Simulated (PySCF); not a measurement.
Correlation energy of Rf(88+) (rutherfordium, charge +88)

[Ne] 3s2 3p4, high-spin 3P determinant. Calculation: PySCF 2.14, in an uncontracted even-tempered set (16 s from 34 bohr⁻², ratio 2.5; 10 p from 44 bohr⁻², ratio 2.5; 4 d from 170 bohr⁻², ratio 2.7; 4 f from 260 bohr⁻², ratio 2.7); no relativity, point nucleus. Frozen: 1s2; 14 electrons correlated; the 17 highest virtual orbitals of each spin left out.

```json
{"level": "CCSD", "correlation energy (mhartree)": "-597.74"}
{"level": "(T)", "correlation energy (mhartree)": "-0.54"}
{"level": "CCSD(T)", "correlation energy (mhartree)": "-598.28"}
```

Diagnostics: T1 = 0.00027, D1 = 0.0013, largest double amplitude 0.015.

Problem. Is a single reference adequate?

Solution. Yes, within this model without spin-orbit coupling: T1 lies below 0.03 and no double amplitude reaches 0.07.

At this charge a non-relativistic calculation is a model, useful for the Z dependence of the correlation energy.

Spin-orbit coupling is strong in this species, so the high-spin LS determinant is a model state.
